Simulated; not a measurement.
`B[SiH](C)BF` + `O[SiH2]S` → `O[SiH2]SBF` + `B[SiH2]C`  (cleavage of the B–Si bond)

Gas-phase electronic energies from the program, PBE0-D4/def2-TZVP geometries. CCSD(T)/CBS adds triple-zeta CCSD(T) − MP2 to the extrapolated MP2 energy (def2 sets, frozen cores). Functionals use def2-TZVPP. Each species was taken in one conformer, which may not be the lowest.

```csv
level,ΔE (kJ/mol)
PBE0-D4,-96.0
B2PLYP,-101.0
r2SCAN,-98.7
CCSD/def2-TZVPP,-99.0
HF/def2-QZVPP,-105.0
MP2/def2-QZVPP,-107.9
SCS-MP2/def2-QZVPP,-105.4
CCSD/CBS(def2),-98.7
```

Question: What does CCSD(T)/CBS give? (Estimate.)

Answer: The calculation gave: -99.1 kJ/mol. The listed levels differ from it by 3.1, -1.9, 0.4, 0.1, -5.9, -8.8, -6.3, 0.4 kJ/mol.

Largest T1 diagnostic among the species: 0.014.

From PBE to PBE0 (25 % exact exchange), in def2-TZVPP and without D4, ΔE moves by −5.2 kJ/mol.

CCSD(T)/CBS has its own doubt, a few kJ/mol and more with outer-core shells, so smaller differences from it don't rank the levels.

Wall-clock times of runs on species here: PBE0-D4/def2-TZVP vibrational analysis (2 runs), 82 s to 1.9 min each. They ran on 2 threads of AMD EPYC 7571 or Arm Neoverse V2. Shared hosts; development build.
